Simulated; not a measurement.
Results of a calculation; reference values are marked as such.
Polarisability of the protactinium ion Pa5+, [Rn], at imaginary frequency. Level of theory: scalar-relativistic Kohn-Sham, LB94 model potential, spin-polarised, spherical densities, finite nucleus; Fermi nuclear charge, rms radius 5.6995 fm (a radial shooting solver on a logarithmic mesh with Libxc functionals). Response by self-consistent Sternheimer equations with the Hartree and adiabatic LDA kernel, the relativistic mass of each level held fixed and spin-orbit coupling left out.

| w (hartree) | alpha1(iw) (bohr^3) | alpha2(iw) (bohr^5) |
|---|---|---|
| 0.00266 | 6.160 | 20.91 |
| 0.0143 | 6.160 | 20.90 |
| 0.0360 | 6.155 | 20.88 |
| 0.0697 | 6.142 | 20.80 |
| 0.118 | 6.107 | 20.61 |
| 0.186 | 6.031 | 20.20 |
| 0.280 | 5.874 | 19.41 |
| 0.413 | 5.575 | 18.07 |
| 0.605 | 5.044 | 16.05 |
| 0.892 | 4.203 | 13.37 |
| 1.35 | 3.094 | 10.13 |
| 2.12 | 1.951 | 6.578 |
| 3.59 | 1.029 | 3.354 |
| 6.94 | 0.4102 | 1.206 |
| 17.5 | 0.09825 | 0.2353 |

Static values: alpha1 = 6.160 bohr^3 (0.9129 angstrom^3; uncoupled 10.42), alpha2 = 20.91 bohr^5, alpha3 = 108.9 bohr^7. C6 = 40.17, C8 = 655.3, triple-dipole C9 = 176.5 atomic units. One-pole (London) frequency 4 C6 / (3 alpha1^2) = 1.411 hartree, against 2.844 for minus the highest occupied eigenvalue.

Run time: the run behind this needed 1.4 s on one thread (processor not recorded).
